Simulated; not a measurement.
Values are calculated unless marked as measured or tabulated.
Ionisation ladder of actinium, from Ac I to Ac XXII. Each ion is in the ground configuration listed by NIST, and IE = E(next ion) - E(this ion). Code: a radial shooting solver on a logarithmic mesh with Libxc functionals. Model: non-relativistic Kohn-Sham, PBE, spin-polarised, spherical densities, point nucleus; open shells are filled with parallel spins first (spin-orbit coupling, left out, can overturn this in heavy ions); relativity is left out, which matters for an element this heavy.

species,configuration,E (hartree),"IE, Delta-SCF (eV)",<r> HOMO (bohr),"IE, NIST (eV)",kind,error (eV)
Ac I,[Rn] 6d1 7s2,-23726.1155,6.863,4.93,5.380,exp.,+1.483
Ac II,[Rn] 7s2,-23725.8633,10.716,4.32,11.75,semi-emp.,-1.034
Ac III,[Rn] 7s1,-23725.4695,16.085,4.04,17.44,semi-emp.,-1.351
Ac IV,[Rn],-23724.8784,45.769,1.98,45,semi-emp.,+0.969
Ac V,[Hg] 6p5,-23723.1964,56.415,1.93,55,theory,+1.415
Ac VI,[Hg] 6p4,-23721.1232,67.286,1.88,67,theory,+0.286
Ac VII,[Hg] 6p3,-23718.6505,81.731,1.83,79,theory,+2.731
Ac VIII,[Hg] 6p2,-23715.6469,93.602,1.80,99,theory,-5.298
Ac IX,[Hg] 6p1,-23712.2071,105.58,1.76,114,theory,-8.3
Ac X,[Hg],-23708.3270,133.52,1.61,144,theory,-10.4
Ac XI,[Xe] 4f14 5d10 6s1,-23703.4204,148.22,1.58,161,theory,-12.9
Ac XII,[Xe] 4f14 5d10,-23697.9733,238.80,0.924,233,theory,+5.8
Ac XIII,[Xe] 4f14 5d9,-23689.1977,262.05,0.912,255,theory,+7.1
Ac XIV,[Xe] 4f14 5d8,-23679.5675,285.70,0.900,279,theory,+6.7
Ac XV,[Xe] 4f14 5d7,-23669.0682,309.69,0.888,305,theory,+4.7
Ac XVI,[Xe] 4f14 5d6,-23657.6872,333.98,0.877,330,theory,+4.0
Ac XVII,[Xe] 4f14 5d5,-23645.4135,365.51,0.866,355,theory,+10.5
Ac XVIII,[Xe] 4f14 5d4,-23631.9813,391.19,0.856,390,theory,+1.2
Ac XIX,[Xe] 4f14 5d3,-23617.6052,417.20,0.846,416,theory,+1.2
Ac XX,[Xe] 4f14 5d2,-23602.2733,443.50,0.837,444,theory,-0.5
Ac XXI,[Xe] 4f14 5d1,-23585.9751,470.03,0.828,470,theory,0.0
Ac XXII,[Xe] 4f14,-23568.7018,585.06,0.771,610,theory,-24.9

Reference values: NIST Atomic Spectra Database (exp. = measured, semi-emp. = semi-empirical, theory = theoretical value adopted there). Errors are taken from the NIST values before rounding. The ionisation energy per charge of the ion left behind rises most, in proportion, at Ac IV ([Rn]), from 5.362 to 11.442 eV. Against the entries that are not theoretical the mean signed error is +3.3 % and the largest +27.6 %. Relativity is left out here, which matters for elements this heavy. Open shells are spherical and high-spin; term and fine-structure splittings are not resolved.

Cost: 23 timed runs behind this took 0.18 to 0.24 s of wall time each (median 0.21 s), on one thread (processor not recorded).
